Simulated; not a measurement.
`CO[SiH](F)[O][GeH3]` → `CO[Si]F` + `[OH][GeH3]` at 700 K and 1 bar (silylene formation by 1,1-elimination).

Isolated molecules relaxed with PBE0-D4/def2-TZVP; ΔE leaves out vibrations. CCSD(T)/CBS adds triple-zeta CCSD(T) − MP2 to the extrapolated MP2 energy (def2 sets, frozen cores). For Ge outer-core shells are correlated without core-valence functions, which leaves a few kJ/mol of doubt a bond. Scalar relativity is left out up to krypton. One conformer a species, not always the lowest.

```json
{"species": "`CO[SiH](F)[O][GeH3]`", "CCSD(T)/CBS energy (Eh)": "-2657.77092", "H − E (kJ/mol)": "319.3", "S (J/(mol·K))": "577.5"}
{"species": "`CO[Si]F`", "CCSD(T)/CBS energy (Eh)": "-503.96814", "H − E (kJ/mol)": "171.6", "S (J/(mol·K))": "384.4"}
{"species": "`[OH][GeH3]`", "CCSD(T)/CBS energy (Eh)": "-2153.69723", "H − E (kJ/mol)": "141.7", "S (J/(mol·K))": "338.7"}
```

H − E and S are ideal-gas, rigid-rotor, harmonic terms from PBE0-D4/def2-TZVP, for one conformer and one mirror image of each species. 1 Eh = 2625.50 kJ/mol, R = 8.31446 J/(mol·K).

Problem. By hand: ΔE, ΔH, ΔS and ΔG.

Solution. ΔE = (-503.96814) + (-2153.69723) − (-2657.77092) = 0.10555 Eh = 277.1 kJ/mol. Δ(H − E) = 171.6 + 141.7 − 319.3 = -6.0, so ΔH = 271.1 kJ/mol. ΔS = 384.4 + 338.7 − 577.5 = 145.6 J/(mol·K). ΔG = 271.1 − 700 × (145.6)/1000 = 169.2 kJ/mol.

Problem. By hand: the equilibrium constant, and the temperature at which ΔG would vanish if ΔH and ΔS stayed fixed.

Solution. log₁₀ K = −ΔG/(RT ln 10) = -12.6. ΔG = 0 at ΔH/ΔS = 1862 K.

The number of gas molecules changes by +1, which sets the sign of ΔS. A doubt of 5 kJ/mol in ΔE shifts log₁₀ K by 0.4 here. Other conformers and mirror images would add mixing entropy, several J/(mol·K) or more a flexible species. Modes under 60 cm⁻¹, often nearly free rotors, make the harmonic entropy too high. These are equilibria of isolated gas molecules and say nothing of rates. Largest T1 diagnostic: 0.014 (customary marks: 0.02 for closed shells, 0.045 for open ones).

Wall-clock times of runs on species here (6 to 13 atoms): PBE0-D4/def2-TZVP relaxation (3 runs), 2.2 to 20 s each on 2 to 4 threads, plus one NVIDIA H100 GPU for one of the runs; PBE0-D4/def2-TZVP vibrational analysis (3 runs), 11 s to 1.9 min each on 2 to 4 threads, plus one NVIDIA H100 GPU for one of the runs. The processor was Intel Xeon 6975P-C (where recorded). Some hosts and some GPUs were shared, and the program was a development build.
